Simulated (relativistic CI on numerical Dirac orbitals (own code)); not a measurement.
**Sensitivity of the levels of Fm⁸³⁺ to α and to the nuclear radius**

Method of calculation: Dirac-Coulomb-Breit CI, KLI orbitals optimised for each configuration, derivatives by finite differences, unscaled Slater integrals, QED left out (own radial code, finite nucleus).

Configuration list (outside the closed core [Ne]): 3s²3p⁵, 3s²3p⁴3d, 3s3p⁶, 3s3p⁵3d, 3s3p⁴3d², 3p⁶3d, 3p⁵3d², 3p⁴3d³. Double excitations out of closed p, d and f shells are left out; levels of such configurations are missing from the list, as are those of other unlisted configurations, and high levels can miss mixing partners.

With x = (α/α₀)² − 1 an excitation energy changes as ω = ω₀ + qx; K = 2q/ω₀ is the relative enhancement. Terms are leading LS components, so labels can repeat. The field-shift factor is F = δν/δ⟨r²⟩ for the transition from the lowest level.

Lowest level 3s²3p⁵ ²P°3/2.

```
         Level  ω₀ (cm⁻¹)   q (cm⁻¹)      K  F (GHz/fm²)
3s²3p⁴3d ²D3/2    2817544     330900  0.235          187
3s²3p⁴3d ⁴D5/2    2900507     329400  0.227          195
3s²3p⁴3d ⁴P1/2    2911103     339100  0.233          157
3s²3p⁴3d ²F7/2    2914827     301900  0.207          200
3s²3p⁴3d ²D3/2    3178716     343100  0.216          213
3s²3p⁴3d ²F7/2    5384705  2.985e+06   1.11          499
3s²3p⁴3d ⁴F9/2    5403440  2.972e+06    1.1          519
3s²3p⁴3d ²P1/2    5522781  3.025e+06    1.1          377
3s²3p⁴3d ²D5/2    5763805  3.017e+06   1.05          510
3s²3p⁴3d ²P3/2    5852981  3.028e+06   1.03          514
3s²3p⁴3d ²D5/2    5906630   3.03e+06   1.03          479
 3s²3p⁵ ²P°1/2   12697732  1.929e+07   3.04       -15600
   3s3p⁶ ²S1/2   15236132  1.993e+07   2.62       -58900
```

At this charge energies of transitions that change n are usually good to better than 1 %, and those within a shell (Δn = 0) to a few per cent.
